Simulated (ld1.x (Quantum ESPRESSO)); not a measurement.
Pseudopotential generation for zirconium: TM, PBE, fully relativistic.

* Element: zirconium
* Generator: ld1.x (Quantum ESPRESSO) 7.5
* Type: norm-conserving Troullier–Martins (Kleinman–Bylander form)
* Functional: PBE
* Relativity: fully relativistic
* Frozen core: [Ar] 3d10 4s2
* Valence charge: 10
* Reference configuration: 4p6 4d2 5s0 5p0 (charge +2)
* Partial waves: 5s (bound, empty): rc 2.15 bohr; 4p (bound): rc 2.05 bohr; 4d (bound): rc 2.55 bohr
* Local potential: the d channel
* Core correction: none

Open shells are filled in proportion to 2j + 1 (rel_dist='average').

All-electron outer shells of the reference configuration (PBE, scalar-relativistic, ld1.x):

```json
{"shell": "4s", "level (eV)": "-68.99", "outermost node (bohr)": "0.55", "outermost maximum (bohr)": "1.08"}
{"shell": "4p", "level (eV)": "-46.92", "outermost node (bohr)": "0.56", "outermost maximum (bohr)": "1.17"}
{"shell": "4d", "level (eV)": "-17.30", "outermost node (bohr)": "0.58", "outermost maximum (bohr)": "1.57"}
{"shell": "5s", "level (eV)": "-16.04", "outermost node (bohr)": "1.45", "outermost maximum (bohr)": "2.85"}
{"shell": "5p", "level (eV)": "-11.67", "outermost node (bohr)": "1.66", "outermost maximum (bohr)": "3.44"}
```

Task: Does the generator finish with these settings?

Result: Yes, a potential is produced.

Task: Estimate the cutoffs (Ry, on a coarse ladder) from which the occupation-weighted sum of valence levels, in a spherical-Bessel basis at the reference potential, stays within 10 and 1 mRy of its value at 400 Ry.

Result: 25 Ry and 40 Ry.

Task: What does a ghost test show?

Result: Ghost state, extra bound levels that the all-electron valence spectrum of the same l lacks: s at -42.0 eV. A true bound ghost makes a file unfit for plane-wave use.

Task: Tests: 4p6 4d2 5s2 5p0; 4p6 4d2 5s1 5p0; 4p6 4d1 5s0 5p0; 4p6 4d1 5s2 5p0; 4p5 4d2 5s2 5p0; 4p6 4d2 5s1.5 5p0; 4p6 4d3 5s0 5p0. Which has the largest error in its energy relative to the reference configuration, and how large is it?

Result: 4p5 4d2 5s2 5p0, with -82 meV (all-electron minus pseudo) on +17.94 eV.

The run behind this took 1.5 s (wall time) on one thread (processor not recorded).
